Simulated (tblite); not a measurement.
C6H9O3 (doublet state).
Atom-mapped SMILES: `[CH2:1]/[CH:2]=[CH:3]\[O:4][CH2:5][CH2:6][C:7](=[O:8])[OH:9]` (hydrogens: H10, H11 on C1; H12 on C2; H13 on C3; H14, H15 on C5; H16, H17 on C6; H18 on O9)

Structure optimised with GFN2-xTB, isolated species. This method treats the open shell by occupation alone, without spin polarisation.

**Question.** List the bond lengths, angles and torsions at this level.

**Answer.** 
```tsv
bond	length (Å)	order
C1–C2	1.366	single
C2=C3	1.384	double
C3–O4	1.358	single
O4–C5	1.408	single
C5–C6	1.524	single
C6–C7	1.506	single
C7=O8	1.200	double
C7–O9	1.338	single
C1–H10	1.074	single
C1–H11	1.074	single
C2–H12	1.081	single
C3–H13	1.081	single
C5–H14, C5–H15	1.099	single
C6–H16, C6–H17	1.092	single
O9–H18	0.971	single
```

Bonds in one row agree within 0.01 Å and their mean is given. Orders are formal, as drawn. A selection of angles:
```tsv
angle	degrees
C1–C2–C3	125.1
C2–C3–O4	121.0
C3–O4–C5	116.4
O4–C5–C6	107.8
C5–C6–C7	111.9
C6–C7–O8	125.8
C6–C7–O9	111.4
O8–C7–O9	122.8
H18–O9–C7	110.6
```

Torsions: C1–C2–C3–O4 1° (synperiplanar); C2–C3–O4–C5 -175° (antiperiplanar); C3–O4–C5–C6 -176° (antiperiplanar); O4–C5–C6–C7 -175° (antiperiplanar); C5–C6–C7–O8 2° (synperiplanar); H18–O9–C7–C6 180° (antiperiplanar). The mirror-image conformer, all signs reversed, is as good.

O9 (oxygen bonded to C and H) is bent (angle 110.6°). C7 (carbon bonded to C and 2 O) is planar (angles 125.8°, 122.8° and 111.4°, sum 360.0°, 0.00 Å off the plane of its three neighbours). The 4 C–C bonds span 1.366 Å (C1–C2, drawn single in a drawing that doesn't fit all lengths) to 1.524 Å (C5–C6, drawn single in a drawing that doesn't fit all lengths), a spread of 0.158 Å. O4 (oxygen bonded to 2 C) is bent (angle 116.4°). C3 (carbon bonded to C, O and H) is planar (angles 121.8°, 121.0° and 117.2°, sum 360.0°, 0.00 Å off the plane of its three neighbours). C2 (carbon bonded to 2 C and H) is planar (angles 125.1°, 119.3° and 115.7°, sum 360.0°, 0.00 Å off the plane of its three neighbours). The 4 C–O bonds span 1.200 Å (C7=O8, drawn double in a drawing that doesn't fit all lengths) to 1.408 Å (O4–C5, drawn single in a drawing that doesn't fit all lengths), a spread of 0.208 Å.

Point group: C1 (no symmetry element, even within 0.4 Å). Its GFN2-xTB frequencies are all real (lowest 21 cm⁻¹). Torsions: H–C1–C2–C3 0° and 180°, C2–C3–O4–C5 -175°, C3–O4–C5–C6 -176°, O4–C5–C6–C7 -175°, C5–C6–C7–O8 2°. 3 starts were optimised and ended at 0.00, 0.90 and 1.06 kcal/mol (GFN2-xTB); the lowest of these is shown.

These are computed values.

Wall times with 18 atoms in the input: GFN2-xTB geometry optimisation, 0.49 s; GFN2-xTB harmonic vibrations run, 0.62 s. They ran on one thread of Arm Neoverse V1. This isn't a like-for-like benchmark. The hosts were shared with other jobs, which can slow a run.
